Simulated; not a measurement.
CH$_{4}$Cl$_{3}$F$_{3}$Si$_{2}$, closed shell: a nudged elastic band.

in.yaml

```yaml
crystal:
  periodic: [false, false, false]
  atoms:
    - {symbol: Si, position_ang: [-1.377292, -0.648075, -2.339656]}
    - {symbol: H, position_ang: [-0.544755, -1.735399, -1.814647]}
    - {symbol: Cl, position_ang: [-1.572207, -0.855775, -4.350881]}
    - {symbol: Cl, position_ang: [-3.212141, -0.683505, -1.479089]}
    - {symbol: Cl, position_ang: [-0.486284, 1.144115, -1.955008]}
    - {symbol: Si, position_ang: [0.837911, -0.462033, 1.305246]}
    - {symbol: C, position_ang: [0.975273, 1.312150, 1.714242]}
    - {symbol: F, position_ang: [1.285619, -1.378756, 2.509944]}
    - {symbol: F, position_ang: [1.730151, -0.863452, 0.065107]}
    - {symbol: F, position_ang: [-0.645919, -0.874909, 0.944422]}
    - {symbol: H, position_ang: [0.651859, 1.922282, 0.869318]}
    - {symbol: H, position_ang: [2.008379, 1.570008, 1.955213]}
    - {symbol: H, position_ang: [0.349507, 1.553346, 2.575789]}
basis:
  gaussian: {orbitals: def2-SVP}
hamiltonian: {xc: pbe0, dispersion: d4}
neb:
  images: 5
  climbing: true
  max_iterations: 40
  initial_path: idpp
  final_atoms:
    - {symbol: Si, position_ang: [-0.685961, 1.113365, -1.183866]}
    - {symbol: H, position_ang: [-0.563383, -2.738406, 0.032310]}
    - {symbol: Cl, position_ang: [0.635382, -0.266545, -1.913405]}
    - {symbol: Cl, position_ang: [-2.303491, 0.105324, -0.452873]}
    - {symbol: Cl, position_ang: [-1.310932, 2.264314, -2.744970]}
    - {symbol: Si, position_ang: [0.527648, -2.488372, 0.967733]}
    - {symbol: C, position_ang: [0.097336, 2.141610, 0.122738]}
    - {symbol: F, position_ang: [0.500813, -1.001784, 1.495840]}
    - {symbol: F, position_ang: [1.928407, -2.743203, 0.299474]}
    - {symbol: F, position_ang: [0.409433, -3.433925, 2.220891]}
    - {symbol: H, position_ang: [-0.620536, 2.873198, 0.499017]}
    - {symbol: H, position_ang: [0.425604, 1.504341, 0.945502]}
    - {symbol: H, position_ang: [0.959781, 2.670085, -0.288392]}
```

Command:

```bash
dft run in.yaml --threads 2 --pin off --events-out ev --progress --plain --max-ram 32768MiB --backend cpu
```

What the program printed:

```
Functional definition: PBE0
  name "PBE0"
  cite "Adamo & Barone, J. Chem. Phys. 110, 6158 (1999) doi:10.1063/1.478522"
  cite "Perdew, Burke & Ernzerhof, Phys. Rev. Lett. 77, 3865 (1996) doi:10.1103/PhysRevLett.77.3865"
  parent pbe
  parameter a = 0.25
  parameter kappa = 0.804
  parameter beta = 0.06672455060314922
  exchange = (1 - a)*pbe_x(kappa = kappa, mu = beta*pi^2/3) + a*exact_x
  correlation = pbe_c(beta = beta)
1656 factors; integrals over basis functions are off by at most 3.4e-4 eV
mean field evaluation 1: about -62527.3535 eV, gradient 5.9e1 eV
mean field evaluation 2: about -62525.6272 eV, gradient 6.7e1 eV
mean field evaluation 4: about -62533.7184 eV, gradient 1.4e0 eV
mean field evaluation 8: about -62533.7354 eV, gradient 2.7e-2 eV
mean field -62533.73542113 eV, -2298.0723898381 hartree, gradient 2.2e-5 eV, S^2 0.000000; 0 other end points of the search recorded, 0 dependent functions left out
the calculation of the forces begins
reference -62533.73545220 eV, -2298.0723909799 hartree; 58, 58 occupied and 108, 108 virtual orbitals, 1656 factors
1653 factors; integrals over basis functions are off by at most 9.7e-4 eV
mean field evaluation 16: about -62526.8465 eV, gradient 6.0e1 eV
mean field evaluation 32: about -62533.7302 eV, gradient 7.6e-5 eV
mean field -62533.73015273 eV, -2298.0721962283 hartree, gradient 7.6e-5 eV, S^2 0.000000; 0 other end points of the search recorded, 0 dependent functions left out
the calculation of the forces begins
reference -62533.73018329 eV, -2298.0721973512 hartree; 58, 58 occupied and 108, 108 virtual orbitals, 1653 factors
WARN: NEB end point (image 0): max|allowed force component| = 1.095e0 eV/Å (the criterion of neb.relax_end_points is 1.000e-2). That is over neb.f_tol: it is no minimum, so the barrier can be far off. Relax it first
WARN: NEB end point (image 6): max|allowed force component| = 9.483e-1 eV/Å (the criterion of neb.relax_end_points is 1.000e-2). That is over neb.f_tol: it is no minimum, so the barrier can be far off. Relax it first
1656 factors; integrals over basis functions are off by at most 3.8e-4 eV
mean field -62530.27857648 eV, -2297.9453531406 hartree, gradient 5.7e-5 eV, S^2 0.000000; 0 other end points of the search recorded, 0 dependent functions left out
the calculation of the forces begins
reference -62530.27860800 eV, -2297.9453542987 hartree; 58, 58 occupied and 108, 108 virtual orbitals, 1656 factors
1658 factors; integrals over basis functions are off by at most 4.8e-4 eV
mean field evaluation 64: about -62525.2781 eV, gradient 2.9e-3 eV
mean field -62525.27807149 eV, -2297.7615879716 hartree, gradient 3.5e-5 eV, S^2 0.000000; 0 other end points of the search recorded, 0 dependent functions left out
the calculation of the forces begins
reference -62525.27810389 eV, -2297.7615891622 hartree; 58, 58 occupied and 108, 108 virtual orbitals, 1658 factors
1658 factors; integrals over basis functions are off by at most 6.6e-4 eV
mean field -62522.97355246 eV, -2297.6768984594 hartree, gradient 8.0e-6 eV, S^2 0.000000; 0 other end points of the search recorded, 0 dependent functions left out
the calculation of the forces begins
reference -62522.97358552 eV, -2297.6768996742 hartree; 58, 58 occupied and 108, 108 virtual orbitals, 1658 factors
1657 factors; integrals over basis functions are off by at most 8.2e-4 eV
mean field evaluation 96: about -62514.2542 eV, gradient 4.5e1 eV
mean field -62524.58848450 eV, -2297.7362461170 hartree, gradient 4.3e-5 eV, S^2 0.000000; 0 other end points of the search recorded, 0 dependent functions left out
the calculation of the forces begins
reference -62524.58851688 eV, -2297.7362473070 hartree; 58, 58 occupied and 108, 108 virtual orbitals, 1657 factors
1654 factors; integrals over basis functions are off by at most 1.3e-3 eV
mean field evaluation 128: about -62529.9967 eV, gradient 1.2e-5 eV
mean field -62529.99669267 eV, -2297.9349941016 hartree, gradient 1.3e-5 eV, S^2 0.000000; 0 other end points of the search recorded, 0 dependent functions left out
the calculation of the forces begins
reference -62529.99672405 eV, -2297.9349952546 hartree; 58, 58 occupied and 108, 108 virtual orbitals, 1654 factors
NEB iter   1: max|band force component| = 4.202e0 eV/Å  barrier→ = 10.7325 eV  barrier← = 10.7553 eV  Δτ_max = 0.2000 Å  (230 SCF iters)
NEB iter   2: max|band force component| = 3.489e0 eV/Å  barrier→ = 8.8317 eV  barrier← = 8.8546 eV  Δτ_max = 0.2000 Å  (158 SCF iters)
NEB iter   3: max|band force component| = 4.034e0 eV/Å  barrier→ = 7.3392 eV  barrier← = 7.3620 eV  Δτ_max = 0.1024 Å  (161 SCF iters)
NEB iter   4: max|band force component| = 1.985e0 eV/Å  barrier→ = 6.6539 eV  barrier← = 6.6767 eV  Δτ_max = 0.2000 Å  (155 SCF iters)
NEB iter   5: max|band force component| = 3.732e0 eV/Å  barrier→ = 6.0165 eV  barrier← = 6.0393 eV  Δτ_max = 0.1028 Å  (155 SCF iters)
NEB iter   6: max|band force component| = 1.522e0 eV/Å  barrier→ = 5.6649 eV  barrier← = 5.6878 eV  Δτ_max = 0.2000 Å  (154 SCF iters)
NEB iter   7: max|band force component| = 1.517e0 eV/Å  barrier→ = 5.1067 eV  barrier← = 5.1296 eV  Δτ_max = 0.1020 Å  (161 SCF iters)
NEB iter   8: max|band force component| = 1.960e0 eV/Å  barrier→ = 5.2251 eV  barrier← = 5.2479 eV  Δτ_max = 0.0509 Å  (152 SCF iters)
NEB iter   9: max|band force component| = 1.342e0 eV/Å  barrier→ = 5.1679 eV  barrier← = 5.1907 eV  Δτ_max = 0.1002 Å  (151 SCF iters)
NEB iter  10: max|band force component| = 1.613e0 eV/Å  barrier→ = 5.0891 eV  barrier← = 5.1120 eV  Δτ_max = 0.2000 Å  (151 SCF iters)
NEB iter  11: max|band force component| = 2.342e0 eV/Å  barrier→ = 5.2261 eV  barrier← = 5.2490 eV  Δτ_max = 0.1873 Å  (148 SCF iters)
NEB iter  12: max|band force component| = 2.760e0 eV/Å  barrier→ = 5.2750 eV  barrier← = 5.2978 eV  Δτ_max = 0.2000 Å  (145 SCF iters)
NEB iter  13: max|band force component| = 2.570e0 eV/Å  barrier→ = 5.0365 eV  barrier← = 5.0594 eV  Δτ_max = 0.2000 Å  (147 SCF iters)
NEB iter  14: max|band force component| = 2.089e0 eV/Å  barrier→ = 4.4427 eV  barrier← = 4.4655 eV  Δτ_max = 0.2000 Å  (150 SCF iters)
NEB iter  15: max|band force component| = 3.337e0 eV/Å  barrier→ = 4.0754 eV  barrier← = 4.0983 eV  Δτ_max = 0.1022 Å  (143 SCF iters)
NEB iter  16: max|band force component| = 1.942e0 eV/Å  barrier→ = 3.8200 eV  barrier← = 3.8428 eV  Δτ_max = 0.1004 Å  (146 SCF iters)
NEB iter  17: max|band force component| = 1.174e0 eV/Å  barrier→ = 3.6853 eV  barrier← = 3.7082 eV  Δτ_max = 0.1001 Å  (142 SCF iters)
NEB iter  18: max|band force component| = 1.333e0 eV/Å  barrier→ = 3.5470 eV  barrier← = 3.5698 eV  Δτ_max = 0.0997 Å  (143 SCF iters)
NEB iter  19: max|band force component| = 1.411e0 eV/Å  barrier→ = 3.3771 eV  barrier← = 3.4000 eV  Δτ_max = 0.1998 Å  (146 SCF iters)
NEB iter  20: max|band force component| = 1.482e0 eV/Å  barrier→ = 3.3865 eV  barrier← = 3.4094 eV  Δτ_max = 0.2000 Å  (144 SCF iters)
NEB iter  21: max|band force component| = 1.531e0 eV/Å  barrier→ = 4.2360 eV  barrier← = 4.2588 eV  Δτ_max = 0.2000 Å  (144 SCF iters)
NEB iter  22: max|band force component| = 1.384e0 eV/Å  barrier→ = 4.8629 eV  barrier← = 4.8858 eV  Δτ_max = 0.2000 Å  (142 SCF iters)
NEB iter  23: max|band force component| = 1.144e0 eV/Å  barrier→ = 4.3174 eV  barrier← = 4.3402 eV  Δτ_max = 0.2000 Å  (144 SCF iters)
NEB iter  24: max|band force component| = 1.324e0 eV/Å  barrier→ = 3.9265 eV  barrier← = 3.9494 eV  Δτ_max = 0.2000 Å  (143 SCF iters)
NEB iter  25: max|band force component| = 1.256e0 eV/Å  barrier→ = 3.5833 eV  barrier← = 3.6062 eV  Δτ_max = 0.2000 Å  (144 SCF iters)
NEB iter  26: max|band force component| = 1.374e0 eV/Å  barrier→ = 2.2703 eV  barrier← = 2.2931 eV  Δτ_max = 0.1021 Å  (142 SCF iters)
NEB iter  27: max|band force component| = 1.134e0 eV/Å  barrier→ = 1.6542 eV  barrier← = 1.6770 eV  Δτ_max = 0.0500 Å  (141 SCF iters)
NEB iter  28: max|band force component| = 5.130e-1 eV/Å  barrier→ = 1.4245 eV  barrier← = 1.4473 eV  Δτ_max = 0.1010 Å  (143 SCF iters)
NEB iter  29: max|band force component| = 5.720e-1 eV/Å  barrier→ = 1.0295 eV  barrier← = 1.0523 eV  Δτ_max = 0.0504 Å  (144 SCF iters)
NEB iter  30: max|band force component| = 5.543e-1 eV/Å  barrier→ = 0.8791 eV  barrier← = 0.9019 eV  CI = image 3  Δτ_max = 0.0502 Å  (146 SCF iters)
NEB iter  31: max|band force component| = 5.790e-1 eV/Å  barrier→ = 0.7963 eV  barrier← = 0.8191 eV  CI = image 3  Δτ_max = 0.0994 Å  (146 SCF iters)
NEB iter  32: max|band force component| = 1.008e0 eV/Å  barrier→ = 0.6219 eV  barrier← = 0.6448 eV  CI = image 3  Δτ_max = 0.0994 Å  (143 SCF iters)
NEB iter  33: max|band force component| = 1.332e0 eV/Å  barrier→ = 0.6390 eV  barrier← = 0.6618 eV  CI = image 2  Δτ_max = 0.2000 Å  (144 SCF iters)
NEB iter  34: max|band force component| = 2.226e0 eV/Å  barrier→ = 0.8877 eV  barrier← = 0.9105 eV  CI = image 2  Δτ_max = 0.1007 Å  (142 SCF iters)
NEB iter  35: max|band force component| = 1.505e0 eV/Å  barrier→ = 1.1884 eV  barrier← = 1.2112 eV  CI = image 2  Δτ_max = 0.1942 Å  (144 SCF iters)
NEB iter  36: max|band force component| = 2.326e0 eV/Å  barrier→ = 2.2856 eV  barrier← = 2.3085 eV  CI = image 2  Δτ_max = 0.1960 Å  (141 SCF iters)
NEB iter  37: max|band force component| = 2.397e0 eV/Å  barrier→ = 2.7094 eV  barrier← = 2.7323 eV  CI = image 2  Δτ_max = 0.1991 Å  (142 SCF iters)
NEB iter  38: max|band force component| = 2.311e0 eV/Å  barrier→ = 2.9323 eV  barrier← = 2.9551 eV  CI = image 2  Δτ_max = 0.1990 Å  (142 SCF iters)
NEB iter  39: max|band force component| = 1.975e0 eV/Å  barrier→ = 2.6259 eV  barrier← = 2.6487 eV  CI = image 2  Δτ_max = 0.1987 Å  (144 SCF iters)
NEB iter  40: max|band force component| = 1.859e0 eV/Å  barrier→ = 2.5743 eV  barrier← = 2.5971 eV  CI = image 2  Δτ_max = 0.1983 Å  (146 SCF iters)
Error: NEB band did not converge after 40 iterations: max|band force component| = 1.86e0 eV/Å (threshold 5.0e-2); raise `neb.max_iterations` in a new run, which can start from the last band evaluated (`neb.initial_path`, with `crystal.atoms` and `neb.final_atoms` set to its first and last images), add images, or start from endpoints closer to local minima. Where this run's directory can be resumed (`checkpoint.write`), a resume goes on for up to `neb.max_iterations` more; to start a new run from the last band, take its images' positions from the `neb_iteration` event of iteration 40 (`data.images[].positions_ang`), in the event stream of the run that computed that iteration (not this run's, if it was resumed behind it). With `checkpoint.write`, `steps/00-neb/state/checkpoint.json` in the run directory holds the last saved band, under `neb.evaluated.images[].positions_ang` (a band under a hybrid functional on support functions is neither saved nor resumed: `neb.initial_path` says where its path is): check the last entry of `neb.iterations` there, which is earlier than 40 if that iteration was not saved or its write failed. If the band's step has no `state` directory and holds `state.next`, a write was cut short, and the file is under `state.next` instead (behind a loss of power it can be under `state.prev`)
a run's events are kept only if it was started with --events-out <file>, and are in that file

[the SCF lines of later steps are left out]
```

The lines “mean field evaluation” count trial sets of orbitals through the whole run, from several starts and some on an approximate energy, so they need not fall steadily or lie above the final value.

The run took 29 min on 2 CPU threads of an AMD EPYC 7R13 (shared host), with 0.95 GiB of host memory at its peak.


The run did not converge within its limit.